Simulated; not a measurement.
Results of a calculation; reference values are marked as such.
No, configuration [Rn] 5f14 7s1 6d1 (not the ground configuration).

Level of theory: non-relativistic Kohn-Sham, PBE, spin-polarised, spherical densities, point nucleus; open shells are filled with parallel spins first (spin-orbit coupling, left out, can overturn this in heavy ions); relativity is left out, which matters for an element this heavy (a radial shooting solver on a logarithmic mesh with Libxc functionals).

Energy parts (eV):
part                       energy
total                  -892385.03
kinetic                 892222.43
electron-nucleus      -2118641.38
Hartree                 348100.87
exchange-correlation    -14066.94

Orbitals (lengths in bohr, moments of r in powers of bohr):
orbital  occ.  eigenvalue (eV)      <r^2>
1s up       1        -124456.9  0.0002931
1s down     1        -124456.9  0.0002931
2s up       1        -22030.74   0.004465
2s down     1        -22030.72   0.004465
2p up       3        -21389.83   0.003269
2p down     3        -21389.82   0.003269
3s up       1        -5730.355    0.02648
3s down     1        -5730.355    0.02648
3p up       3        -5409.425    0.02403
3p down     3        -5409.425    0.02403
3d up       5        -4809.676    0.01800
3d down     5        -4809.673    0.01800
4s up       1        -1513.132     0.1147
4s down     1        -1513.126     0.1147
4p up       3        -1359.414     0.1139
4p down     3        -1359.408     0.1139
4d up       5        -1071.298     0.1101
4d down     5        -1071.290     0.1101
4f up       7        -667.6021    0.09752
4f down     7        -667.5967    0.09752
5s up       1        -325.2139     0.4610
5s down     1        -325.2070     0.4610
5p up       3        -261.7927     0.4945
5p down     3        -261.7862     0.4945
5d up       5        -148.7262     0.5902
5d down     5        -148.7175     0.5901
5f up       7         -14.0938      1.155
5f down     7         -14.0283      1.145
6s up       1         -38.8436      2.497
6s down     1         -38.5923      2.479
6p up       3         -22.1264      3.304
6p down     3         -21.7660      3.261
6d up       1          -1.4970      16.81
7s up       1          -3.1965      24.92
7p up       0          -1.2737      46.53

The highest occupied level is 6d up at -1.497 eV. Spin moment in Bohr magnetons: 2.

Time and hardware: the run behind this took 0.45 s of wall time on one thread (processor not recorded).
